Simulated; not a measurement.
One change: `N[Si]1(Cl)CN1` becomes `N[Si]1(F)CN1`.

PBE0-D4/def2-TZVP geometries, multiplicity 1. Each molecule was computed in one conformer, which needn't be the lowest.

```json
{"property": "zero-point energy (PBE0-D4/def2-TZVP) / kJ/mol", "`N[Si]1(Cl)CN1`": "185.5"}
{"property": "HOMO energy (ωB97M-V/def2-TZVPP) / eV", "`N[Si]1(Cl)CN1`": "-9.10"}
{"property": "HOMO energy (B3LYP/def2-TZVPP) / eV", "`N[Si]1(Cl)CN1`": "-6.59"}
{"property": "HOMO energy (PBE0/def2-TZVPP) / eV", "`N[Si]1(Cl)CN1`": "-6.82"}
{"property": "size of the dipole moment (B3LYP/def2-TZVPP) / D", "`N[Si]1(Cl)CN1`": "1.28"}
{"property": "HOMO energy (PBE/def2-TZVPP) / eV", "`N[Si]1(Cl)CN1`": "-5.49"}
```

Problem. Give the same properties after the change, and the shifts. (Estimate.)

Solution. Computed: 
```
                                        property  `N[Si]1(F)CN1`  shift
  zero-point energy (PBE0-D4/def2-TZVP) / kJ/mol           188.7    3.2
           HOMO energy (ωB97M-V/def2-TZVPP) / eV           -9.17  -0.07
             HOMO energy (B3LYP/def2-TZVPP) / eV           -6.62  -0.03
              HOMO energy (PBE0/def2-TZVPP) / eV           -6.86  -0.04
size of the dipole moment (B3LYP/def2-TZVPP) / D            1.35   0.07
               HOMO energy (PBE/def2-TZVPP) / eV           -5.49   0.00
```

Dipoles are sizes alone; their direction can turn.

B3LYP here is the variant with VWN-RPA as its local correlation; programs differ in this.

Wall-clock times of runs on species here (10 atoms): PBE0-D4/def2-TZVPP single point (2 runs), 1.2 to 4.7 s each; B97M-V/def2-TZVPP single point (2 runs), 2.9 to 9.5 s each; PBE0-D4/def2-TZVP relaxation (2 runs), 18 s to 2 min each; PBE0-D4/def2-TZVP vibrational analysis (2 runs), 68 s to 2.9 min each. They ran on 4 threads of Intel Xeon 6975P-C or Intel Xeon Platinum 8259CL. The hosts were shared, so the times are rough. The program was a development build.
